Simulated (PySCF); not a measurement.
Species: C₆H₉O₃ (doublet state).
Structure used (GFN2-xTB), in Å, numbered top down from 1:
```
atom  x, y, z in Å
C1    -1.902    1.079    0.243
C2    -0.870    0.119   -0.184
C3    -0.504   -1.156    0.493
C4     0.836   -1.461   -0.218
O5     1.925   -0.811    0.393
C6     1.766    0.587    0.425
O7     1.256    1.131   -0.761
C8     0.166    0.344   -1.241
O9     0.648   -0.954   -1.516
H10   -1.837    1.993   -0.341
H11   -2.903    0.654    0.120
H12   -1.800    1.328    1.304
H13   -0.388   -1.073    1.577
H14   -1.217   -1.963    0.287
H15    1.106   -2.516   -0.275
H16    2.762    1.012    0.570
H17    1.113    0.868    1.274
H18   -0.165    0.825   -2.162
```

The hyperfine couplings belong to this conformer and change with its torsions.

Identity: `C1O[C@H]2O[C@H](C[C]2C)O1` [radical].

Method used: UKS B3LYP, pcH-1 on C H O, non-relativistic, mean-field spin-orbit, GIAO (PySCF). Geometry: GFN2-xTB; no solvent, vibrations or thermal averaging. GFN2-xTB frequencies show an imaginary mode (38i cm⁻¹), so this geometry is no minimum at that level. Couplings are sensitive to structure, and on GFN2-xTB geometries they can be far from those on DFT ones. Stability of the SCF solution: not tested.

(1) Break the g tensor into its mass correction, gauge correction and orbital-Zeeman/spin–orbit terms.

(2) At 9.353 GHz, how far is the centre of the isotropic spectrum from where a free electron (g = 2.002319) resonates?

(3) How much does each term add to the isotropic shift?

(4) What effective moment and Curie constant follow for a powder?

(5) In a frozen sample, at which fields do the three g values resonate at 9.5, 34, 94 and 263 GHz (hyperfine left aside), and which band first spreads them over more than twice a line width of 0.3 mT?

Answers

(1) 
```csv
Δg (ppm),1,2,3
relativistic mass correction,-158,-158,-158
gauge correction,2,38,34
orbital Zeeman/spin–orbit,42,428,672
total,-113,309,548
```

So g = 2.00221, 2.00263, 2.00287 and g_iso = 2.00257; the tensor is rhombic: the two nearest values differ by 36 % of g3 − g1. Axes: g3 points within 10° of the C2–C8 bond.

(2) B = hν/(g μB) with μB/h = 13.99624 MHz/mT gives 333.74 mT for the free electron and 333.70 mT at g_iso, 0.04 mT lower.

(3) The orbital-Zeeman/spin–orbit term 381, the mass correction -158 and the gauge correction 25 ppm, for a total of 248 ppm. The orbital-Zeeman/spin–orbit term is the largest in size. The mass correction is the same along every axis, so the anisotropy comes from the other two: their spans along these axes are 36 (gauge) and 629 ppm (orbital Zeeman/spin–orbit).

(4) With the mean of g² = 4.0103 and S(S+1) = 0.75: μ_eff = √(⟨g²⟩S(S+1)) = 1.734 μB and χT = 0.12505·⟨g²⟩·S(S+1) = 0.376 cm³ K/mol (cgs; spin-Hamiltonian part alone).

(5) 
| band | GHz | B(g3) mT | B(g2) mT | B(g1) mT | spread mT |
| --- | --- | --- | --- | --- | --- |
| X | 9.5 | 338.89 | 338.93 | 339.00 | 0.11 |
| Q | 34.0 | 1212.87 | 1213.02 | 1213.27 | 0.40 |
| W | 94.0 | 3353.24 | 3353.64 | 3354.34 | 1.11 |
| J | 263.0 | 9381.93 | 9383.05 | 9385.02 | 3.10 |

The spread grows in proportion to the frequency. W band is the first where it exceeds 0.6 mT.

The Mulliken spin populations are largest on C2 (+0.96), C1 (-0.08) and C3 (-0.08). No atom but C2 exceeds +0.15. The positive populations add up to 1.21 and the negative ones to -0.21, together 2S = 1. The angles at C2 add up to 359.3°, so it is planar.

The HOMO–LUMO gaps are 6.39 eV among the α and 5.56 eV among the β orbitals.

The run took 77 s of wall time (grids of density and orbitals included) on AMD EPYC 7B13, one thread, shared host with 128 logical CPUs at a one-minute load of 17, and the process peaked at 1.0 GiB of memory.
